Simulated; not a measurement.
Species: neutral rutherfordium. Configuration: [Rn] 5f14 6d2 7s2. Method: Dirac Kohn-Sham, PBE, spin-unpolarised, spherical densities, point nucleus; open shells fill j = l - 1/2 first; computed with a radial shooting solver on a logarithmic mesh with Libxc functionals.

Normalised radial functions P(r) = r R(r) (large component), r in bohr:

r           6s1/2    7s1/2    6d3/2
0.000919   0.1023   0.0307   0.0000
0.001485   0.1285   0.0385   0.0001
0.0024     0.1521   0.0456   0.0002
0.003879   0.1616   0.0485   0.0007
0.006219   0.1366   0.0410   0.0020
0.01005    0.0504   0.0151   0.0059
0.01624   -0.1001  -0.0300   0.0168
0.02625   -0.2286  -0.0686   0.0435
0.04242   -0.1309  -0.0392   0.0925
0.06855    0.2281   0.0685   0.1322
0.1108     0.2232   0.0664   0.0565
0.179     -0.3898  -0.1173  -0.1439
0.2893    -0.0069   0.0023  -0.0981
0.4676     0.6042   0.1725   0.2412
0.7556    -0.6566  -0.2162   0.0881
1.211     -1.0570  -0.1406  -0.4431
1.958     -0.3313   0.4501  -0.6426
3.164     -0.0254   0.6056  -0.4763
5.113     -0.0003   0.2902  -0.2209
8.263     0.0000   0.0506  -0.0575

6s1/2: eigenvalue -76.442 eV, 5 radial nodes at r = 0.0120, 0.0514, 0.133, 0.290, 0.613 bohr, <r> = 1.14 bohr, 90 % of the charge inside 1.62 bohr. 7s1/2: eigenvalue -5.659 eV, 6 radial nodes at r = 0.0120, 0.0514, 0.133, 0.288, 0.597, 1.37 bohr, <r> = 3.31 bohr, 90 % of the charge inside 4.89 bohr. 6d3/2: eigenvalue -2.386 eV, 3 radial nodes at r = 0.128, 0.333, 0.819 bohr, <r> = 2.72 bohr, 90 % of the charge inside 4.46 bohr.

Time and hardware: the run behind this took 0.23 s of wall time on one thread (processor not recorded).
